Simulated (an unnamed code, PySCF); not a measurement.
C₂H₂O₄, SMILES O=C(O)C(=O)O. Atoms are numbered in the order given.

```xyz
8

O     -0.9707    -1.4648     0.0049
C      0.1559    -0.7541     0.0015
O      1.2633    -1.2118    -0.0014
C     -0.1559     0.7541     0.0015
O      0.9707     1.4648     0.0049
O     -1.2633     1.2118    -0.0014
H     -0.7124    -2.4006     0.0043
H      0.7124     2.4006     0.0043
```

Geometry: ωB97X-D3(BJ)/def2-SVP. The values are those of a single conformer.

Two levels are set side by side: PBE-D3(BJ)/def2-SVP (unnamed code) and ωB97X-D3(BJ)/def2-SVP (PySCF). Each level has its own optimised geometry; the coordinates shown are those of the second. Frequencies come from the Hessian of PySCF at each geometry. Differences are taken from unrounded values.

```json
[
 {"quantity": "mean bond length (Å)", "ωB97X-D3(BJ)": "1.220"},
 {"quantity": "bond O1–C2 (Å)", "ωB97X-D3(BJ)": "1.332"},
 {"quantity": "bond C2–O3 (Å)", "ωB97X-D3(BJ)": "1.198"},
 {"quantity": "bond C2–C4 (Å)", "ωB97X-D3(BJ)": "1.540"},
 {"quantity": "bond C4–O5 (Å)", "ωB97X-D3(BJ)": "1.332"},
 {"quantity": "bond C4–O6 (Å)", "ωB97X-D3(BJ)": "1.198"},
 {"quantity": "bond O1–H7 (Å)", "ωB97X-D3(BJ)": "0.971"},
 {"quantity": "bond O5–H8 (Å)", "ωB97X-D3(BJ)": "0.971"},
 {"quantity": "highest harmonic wavenumber (cm⁻¹)", "ωB97X-D3(BJ)": "3817"},
 {"quantity": "mean harmonic wavenumber (cm⁻¹)", "ωB97X-D3(BJ)": "1230"},
 {"quantity": "zero-point energy (kcal/mol)", "ωB97X-D3(BJ)": "31.66"}
]
```

Q: What does PBE-D3(BJ) give, and how far is it from ωB97X-D3(BJ)? (The exact figures need the calculation; the answer reports its results.)

A: 
```
quantity                            PBE-D3(BJ)  PBE-D3(BJ) minus ωB97X-D3(BJ)
----------------------------------  ----------  -----------------------------
mean bond length (Å)                     1.232                          0.011
bond O1–C2 (Å)                           1.345                          0.013
bond C2–O3 (Å)                           1.211                          0.013
bond C2–C4 (Å)                           1.544                          0.004
bond C4–O5 (Å)                           1.345                          0.013
bond C4–O6 (Å)                           1.211                          0.013
bond O1–H7 (Å)                           0.982                          0.012
bond O5–H8 (Å)                           0.982                          0.012
highest harmonic wavenumber (cm⁻¹)        3628                           -189
mean harmonic wavenumber (cm⁻¹)           1169                            -61
zero-point energy (kcal/mol)             30.09                          -1.57
```

GGA bonds tend to be longer and softer than those of functionals with exact exchange. Differences between two approximate levels are no errors against the true value.
